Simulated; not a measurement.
Calculated with an electronic-structure code (gas phase, PBE0-D4/def2-TZVP geometries, no zero-point term in ΔE). CCSD(T)/CBS adds triple-zeta CCSD(T) − MP2 to the extrapolated MP2 energy (def2 sets, frozen cores). This one scheme is used for every species. Functionals use def2-TZVPP. B3LYP here is the variant with VWN-RPA as its local correlation; programs differ in this. One conformer a species, not always the lowest.

Consider the formal hydrolysis of a C–N bond: `C=C=C(N)[SiH3]` + H₂O → `C=C=C(O)[SiH3]` + NH₃.

`C=C=C(N)[SiH3]`:

```xyz
12

C     0.674    0.605   -2.160
C     0.497    0.290   -0.908
C     0.263    0.000    0.346
N     1.204    0.094    1.385
Si   -1.506   -0.411    0.801
H     0.941   -0.142   -2.903
H     0.565    1.628   -2.510
H     1.117   -0.636    2.076
H     2.159    0.169    1.063
H    -1.513   -1.645    1.639
H    -2.111    0.683    1.607
H    -2.290   -0.634   -0.435
```

H₂O:

```xyz
3

O    -0.254   -0.153   -0.252
H     0.346    0.581   -0.401
H    -0.092   -0.428    0.653
```

`C=C=C(O)[SiH3]`:

```xyz
11

C    -1.866    1.189   -0.084
C    -0.713    0.615   -0.278
C     0.439    0.017   -0.434
O     1.279    0.204   -1.505
Si    1.059   -1.198    0.850
H    -1.949    2.131    0.452
H    -2.789    0.748   -0.450
H     0.880    0.840   -2.109
H     1.258   -2.533    0.229
H     2.358   -0.733    1.402
H     0.044   -1.280    1.927
```

NH₃:

```xyz
4

N     0.175    0.214   -0.054
H    -0.325   -0.082   -0.883
H     0.671   -0.595    0.299
H    -0.520    0.463    0.639
```

| level | ΔE (kcal/mol) | difference from CCSD(T)/CBS |
| --- | --- | --- |
| PBE-D4 | 4.4 | -0.8 |
| r2SCAN-D4 | 4.1 | -1.1 |
| PBE0-D4 | 5.0 | -0.2 |
| B3LYP-D4 | 4.3 | -0.9 |
| ωB97X-V | 4.0 | -1.2 |
| ωB97M-V | 4.2 | -1.0 |
| B2PLYP | 4.1 | -1.1 |
| PBE | 3.9 | -1.3 |
| r2SCAN | 3.9 | -1.3 |
| PBE0 | 4.6 | -0.6 |
| B3LYP | 3.4 | -1.8 |
| HF/def2-TZVPP | 3.4 | -1.8 |
| MP2/def2-TZVPP | 5.8 | 0.6 |
| SCS-MP2/def2-TZVPP | 4.8 | -0.4 |
| CCSD/def2-TZVPP | 4.5 | -0.7 |
| CCSD(T)/def2-TZVPP | 4.5 | -0.7 |
| HF/def2-QZVPP | 3.5 | -1.7 |
| MP2/def2-QZVPP | 6.2 | 1.0 |
| SCS-MP2/def2-QZVPP | 5.2 | 0.0 |
| HF/CBS(def2) | 3.5 | -1.7 |
| MP2/CBS(def2) | 6.5 | 1.3 |
| CCSD/CBS(def2) | 5.1 | -0.1 |
| CCSD(T)/CBS | 5.2 | 0 |

Largest T1 diagnostic among the species: 0.013.

The D4 term adds +0.9 kcal/mol with B3LYP and +0.5 kcal/mol with PBE0; it sums over pairs of atoms, weighted by their polarisabilities, and B3LYP, whose exchange is more repulsive, gets the larger term. In def2-TZVPP, CCSD(T) changes the Hartree–Fock value by +1.1 kcal/mol (the triples alone add +0.0 kcal/mol) and MP2 changes it by +2.3 kcal/mol.

CCSD(T)/CBS has its own doubt, a few kJ/mol and more with outer-core shells, so smaller differences from it don't rank the levels.

Wall times of runs on species here (3 to 12 atoms): PBE0-D4/def2-TZVPP single point (4 runs), 0.2 to 1.1 s each on 2 to 4 threads; B3LYP-D4/def2-TZVPP single point (4 runs), 0.25 to 1.6 s each on 2 to 4 threads; r2SCAN-D4/def2-TZVPP single point (4 runs), 0.45 to 1.5 s each on 2 to 4 threads; CCSD(T)/def2-QZVPP single point (2 runs), 1.4 to 10 s each on 2 threads; PBE0-D4/def2-TZVP vibrational analysis (3 runs), 0.8 to 60 s each on 2 to 4 threads; CCSD(T)/def2-TZVPP single point (4 runs), 0.3 to 39 s each on 2 to 4 threads. They ran on AMD EPYC 7R13 or AMD EPYC 9R45 (where recorded). Some hosts were shared, so the times are rough. The program was a development build.
